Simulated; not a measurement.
Consider the substitution at a C–S bond: `BC(=C)S` + `O[SiH2]F` → `BC(=C)O[SiH2]F` + H₂S.

Gas-phase electronic energies from the program, PBE0-D4/def2-TZVP geometries. CCSD(T)/CBS adds triple-zeta CCSD(T) − MP2 to the extrapolated MP2 energy (def2 sets, frozen cores). This one scheme is used for every species. DFT in def2-TZVPP. B3LYP here is the variant with VWN-RPA as its local correlation; programs differ in this. Each species was taken in one conformer, which may not be the lowest.

`BC(=C)S`:

Cartesian coordinates in Å:
```
B 1.203 -0.261 0.242
C -0.294 0.026 0.041
C -0.702 0.527 -1.139
S -1.473 -0.283 1.313
H 1.950 -0.030 -0.662
H 1.626 -0.705 1.270
H -1.739 0.759 -1.366
H 0.029 0.715 -1.917
H -0.600 -0.748 2.218
```

`O[SiH2]F`:

Cartesian coordinates in Å:
```
O 0.978 -0.726 -0.370
Si -0.206 0.335 -0.013
F -0.220 0.671 1.548
H 0.885 -1.638 -0.095
H 0.110 1.574 -0.747
H -1.546 -0.216 -0.323
```

`BC(=C)O[SiH2]F`:

Z-matrix (Å, degrees):
```
Si
O 1 1.640
F 1 1.589 2 104.5
H 1 1.479 2 111.5 3 116.4
H 1 1.479 2 111.5 3 -116.4
C 2 1.369 1 126.9 3 -180.0
C 6 1.342 2 118.1 1 -180.0
B 6 1.536 2 121.9 1 0.0
H 7 1.081 6 119.2 2 -180.0
H 7 1.085 6 122.0 2 0.0
H 8 1.192 6 119.3 2 180.0
H 8 1.199 6 120.8 2 -0.0
```

H₂S:

Cartesian coordinates in Å:
```
S -0.037 -0.291 -0.545
H 0.645 0.777 -0.108
H -0.608 -0.486 0.653
```

CCSD(T)/CBS gives +36.2 kJ/mol.

**Question.** Another level gave +32.5 kJ/mol. Which?
A. B3LYP-D4/def2-TZVPP
B. SCS-MP2/def2-TZVPP
C. MP2/def2-TZVPP
D. PBE0-D4/def2-TZVPP

**Answer.** D. PBE0-D4 32.5, MP2/def2-TZVPP 41.7, B3LYP-D4 28.2, SCS-MP2/def2-TZVPP 37.2 kJ/mol.

Largest T1 diagnostic among the species: 0.012.

In def2-TZVPP, CCSD(T) changes the Hartree–Fock value by +6.9 kJ/mol (the triples alone add +1.5 kJ/mol) and MP2 changes it by +16.3 kJ/mol.

CCSD(T)/CBS has its own doubt, a few kJ/mol and more with outer-core shells, so smaller differences from it don't rank the levels.

Wall-clock times of runs on species here (3 to 12 atoms): PBE0-D4/def2-TZVPP single point (4 runs), 0.25 to 2.9 s each on 2 to 4 threads; B3LYP-D4/def2-TZVPP single point (4 runs), 0.25 to 4.5 s each on 2 to 4 threads; PBE0-D4/def2-TZVP relaxation (4 runs), 0.6 to 33 s each on 2 to 4 threads; CCSD(T)/def2-TZVPP single point (4 runs), 0.3 s to 3.8 min each on 2 to 4 threads; PBE0-D4/def2-TZVP vibrational analysis (3 runs), 2.9 to 99 s each on 2 threads. The processor was Arm Neoverse V2 (where recorded). Some hosts were shared, and the program was a development build.
